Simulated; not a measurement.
The structure below was handed to an optimiser as a first guess. [H3O2]+ (intended: SMILES O[OH2+]), bond O1-H3 stretched by 0.5 A.

```xyz
5

O      0.6640    -0.3407     0.4368
O     -0.4992     0.1828    -0.1815
H      1.7934    -0.2059    -0.5130
H     -0.7968     0.9317     0.4153
H     -1.1613    -0.5679    -0.1576
```
Charge +1, spin multiplicity 1.

Describe the outcome of relaxing it with frozen-core CCSD(T)/def2-TZVP, restricted.

After 8 energy evaluations the energy has fallen by 51.3 kcal/mol and the intended bonds are there. Against the start: Newly counted as bonds: O1–H3 (1.48 → 0.98 Å). The end point (Cs): minimum.

Final geometry:
```xyz
5

O      0.8002    -0.3312     0.3705
O     -0.4315     0.1854    -0.2176
H      1.4165    -0.1859    -0.3820
H     -0.7191     0.9032     0.3989
H     -1.0660    -0.5716    -0.1698
```

Bonds are judged by distance (1.2 times the sum of covalent radii, 1.32 for bridging hydrogen, 1.5 where pieces are held stiffly; atoms across a flat four-ring of two O, N, S or halogen bridges, and doubly bridged s-block atoms, are not joined).
